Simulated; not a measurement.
The numbers below are computed, except where a source is named.
All-electron atom: the radon ion Rn39+ in [Kr] 4d10 4f1 (the NIST ground configuration).

Code: a radial shooting solver on a logarithmic mesh with Libxc functionals. Model: scalar-relativistic Kohn-Sham, PBEsol, spin-polarised, spherical densities, finite nucleus; open shells are filled with parallel spins first (spin-orbit coupling, left out, can overturn this in heavy ions); Fermi nuclear charge, rms radius 5.6915 fm.

Energy parts (hartree):
| part | energy |
|---|---|
| total | -22651.0485 |
| kinetic | 26080.2777 |
| electron-nucleus | -53916.4609 |
| Hartree | 5531.9674 |
| exchange-correlation | -346.8328 |

Orbitals (lengths in bohr, moments of r in powers of bohr; r(90%) holds 90 % of the orbital's charge):
orbital,occ.,eigenvalue (hartree),<r^4>,<1/r>,r(90%)
1s up,1,-3680.172,2.787e-07,109.2,0.0277
1s down,1,-3680.173,2.787e-07,109.2,0.0277
2s up,1,-719.1910,0.00003941,25.69,0.0986
2s down,1,-719.1883,0.00003941,25.69,0.0986
2p up,3,-619.2450,0.00003380,22.17,0.0948
2p down,3,-619.2427,0.00003379,22.17,0.0948
3s up,1,-221.1245,0.001365,9.563,0.238
3s down,1,-221.0627,0.001364,9.566,0.238
3p up,3,-192.7689,0.001543,8.560,0.246
3p down,3,-192.7051,0.001541,8.562,0.246
3d up,5,-165.8035,0.001170,7.992,0.231
3d down,5,-165.7544,0.001169,7.994,0.231
4s up,1,-92.40081,0.02278,4.426,0.478
4s down,1,-92.31803,0.02281,4.424,0.478
4p up,3,-82.35899,0.02820,4.025,0.505
4p down,3,-82.28169,0.02824,4.023,0.505
4d up,5,-71.83676,0.03063,3.732,0.518
4d down,5,-71.75911,0.03068,3.730,0.519
4f up,1,-61.44609,0.02490,3.480,0.496
4f down,0,-61.35318,0.02498,3.478,0.496
5s up,0,-49.82970,0.2174,2.425,0.834
5s down,0,-49.79204,0.2178,2.423,0.834
5p up,0,-45.56369,0.2709,2.244,0.882
5p down,0,-45.52974,0.2714,2.243,0.882

The highest occupied level is 4f up at -1672.0 eV. Spin moment in Bohr magnetons: 1. The spin density at the nucleus is -13.09 e/bohr^3 (1s 0.03, 2s -3.44, 3s -29.65, 4s 19.97). The electron density at the nucleus is 4.086e+06 e/bohr^3 (large components only). Summed over all electrons, <r^2> = 3.214 bohr^2, which gives a Langevin (diamagnetic) susceptibility term of -2.55 x 10^-6 cm^3/mol. The density falls to 0.001 e/bohr^3 at r = 1.01 bohr.

Cost: the run behind this took 0.19 s (wall time) on one thread (processor not recorded).
